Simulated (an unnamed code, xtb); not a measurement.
PBE against PBE0 for BI3, multiplicity 1. Each level is taken at its own relaxed geometries (xtb for GFN2-xTB; the unnamed code for the rest; where no basis is named, def2-TZVP with def2 ECPs; correlated levels with the program's default frozen cores; DFT functionals carry a dispersion term only where D3 is named).

The structure compared is the lowest at PBE0 among those that both levels reach and that pass the checks made (modes over 15 cm⁻¹, clear bonding, no singlet with degenerate open orbitals and, where defined, T1 under 0.022 for singlets or 0.03 for open shells and <S²> within 0.1 of the pure value). Its geometry at PBE0:

```xyz
4

B      0.0000     0.0000     0.0000
I      1.9897    -0.3631    -0.6076
I     -0.7429    -0.8863     1.7670
I     -1.2467     1.2493    -1.1595
```
Charge 0, spin multiplicity 1.

```tsv
quantity	GFN2-xTB	PBE	PBE0	MP2
[B]I(I)I (C2v) above IB(I)I (D3h) (kcal/mol)	142.6	…	153.7	-
mean I–B bond (Å)	2.108	…	2.112	2.097
highest mode (cm⁻¹)	737	…	724	746
harmonic zero-point energy (kcal/mol)	3.13	…	3.10	3.20
```

Question: Estimate the withheld PBE values from the levels shown.

Answer: 
- [B]I(I)I (C2v) above IB(I)I (D3h) (kcal/mol), PBE: 136.4
- mean I–B bond (Å), PBE: 2.126
- highest mode (cm⁻¹), PBE: 692
- harmonic zero-point energy (kcal/mol), PBE: 2.97

PBE − PBE0: [B]I(I)I (C2v) above IB(I)I (D3h) (kcal/mol) -17.3; mean I–B bond (Å) +0.014; highest mode (cm⁻¹) -32; harmonic zero-point energy (kcal/mol) -0.13.

A dash: that level gave no like point that passes the checks.

Energy differences are electronic, without zero-point terms. The ab initio and DFT runs are restricted. MP2 started from a stationary point reached with PBE/def2-TZVP with def2 ECPs. Only some starts were tried; other isomers or loose complexes may lie lower. Modes are matched by rank, not by symmetry. 

PBE0 is itself an approximate functional, so these are differences between two approximations. Differences are taken before rounding.
Bonds are judged by distance (1.2 times the sum of covalent radii, 1.32 for bridging hydrogen, 1.5 where pieces are held stiffly; atoms across a flat four-ring of two O, N, S or halogen bridges, and doubly bridged s-block atoms, are not joined).
